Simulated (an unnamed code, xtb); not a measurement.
# Relative energy of two structures of CBrSi2

Structure X is `[Si]=C=[Si]Br`, a doublet and structure Y is a doublet given by its coordinates. Both are isolated molecules in the gas phase, relaxed with PBE-D3(BJ)/def2-SVP.

X (Å):

```xyz
4

C     0.8808   -0.5864    0.6795
Br    0.1356    2.6077   -0.5174
Si    1.5476   -2.1482    0.8856
Si   -0.0506    0.8516    0.8875
```

Y (Å):

| atom | x (Å) | y (Å) | z (Å) |
| --- | --- | --- | --- |
| C | -0.4600 | -0.1192 | 0.5377 |
| Br | -1.7998 | -0.1844 | 1.8502 |
| Si | 0.7229 | 1.2975 | 0.2468 |
| Si | 0.4122 | -0.8539 | -0.8129 |

Close contacts (Å): C1–Br2 1.88, C1–Si3 1.87, C1–Si4 1.77, Si3–Si4 2.42.

Runs give these differences E(Y) − E(X): GFN2-xTB +18.3 kcal/mol; HF/STO-3G +1.8 kcal/mol (at GFN2-xTB geometries); r2SCAN-D4/def2-SVP +7.4 kcal/mol (at GFN2-xTB geometries).

Estimate E(Y) − E(X) at the level CCSD(T)/def2-SVP + ΔMP2/def2-TZVPP.

Calculated at CCSD(T)/def2-SVP + ΔMP2/def2-TZVPP: E(Y) − E(X) = +6.4 kcal/mol, so structure X lies lower.

The same difference at several levels:

```tsv
level	geometry	E(Y) − E(X) (kcal/mol)	departure from the last row (kcal/mol)	job, with rough time for the two
GFN2-xTB	GFN2-xTB	+18.3	+11.9	optimisation
HF/STO-3G	GFN2-xTB	+1.8	−4.6	single point, 17 s
r2SCAN-D4/def2-SVP	GFN2-xTB	+7.4	+1.0	single point, 15 s
PBE-D3(BJ)/def2-SVP	PBE-D3(BJ)/def2-SVP	+5.5	−0.9	optimisation, 2.5 min
HF/def2-SVP	PBE-D3(BJ)/def2-SVP	+9.4	+3.0	part of the CCSD(T) run
MP2/def2-SVP	PBE-D3(BJ)/def2-SVP	+7.3	+0.9	part of the CCSD(T) run
CCSD(T)/def2-SVP	PBE-D3(BJ)/def2-SVP	+6.5	+0.1	single point
CCSD(T)/def2-SVP + ΔMP2/def2-TZVPP	PBE-D3(BJ)/def2-SVP	+6.4		single point, 5.5 min
```

None of the levels shown reverses the order. The largest departure from CCSD(T)/def2-SVP + ΔMP2/def2-TZVPP is that of GFN2-xTB, 11.9 kcal/mol. The last row adds to CCSD(T) the change of the MP2 difference between the two basis sets, here −0.1 kcal/mol.

With harmonic frequencies from PBE-D3(BJ)/def2-SVP (ideal gas, rigid rotor, one conformer each, 298.15 K, 1 atm): on the last row, ΔE + ΔZPE = +6.6, ΔH = +6.2, ΔG = +7.7 kcal/mol.

Open shells are spin-unrestricted, with notable spin contamination under HF/STO-3G. The correlated steps freeze 20 core orbitals; the filled d shell of Br is correlated, in a basis made for valence electrons. Programs: unnamed code, xtb 6.7.1; the last row on 1 thread of Intel(R) Xeon(R) Processor @ 2.50GHz (Skylake/Cascade Lake) on a shared host.

Wall-clock times with 4 atoms in the input: unnamed code (12 runs), 4.5 s to 2.8 min each. They ran on one thread of Intel Xeon at 2.5 GHz (Skylake/Cascade Lake). Each time covers all that its run computed. The machines were shared, and the unnamed code was a development build.
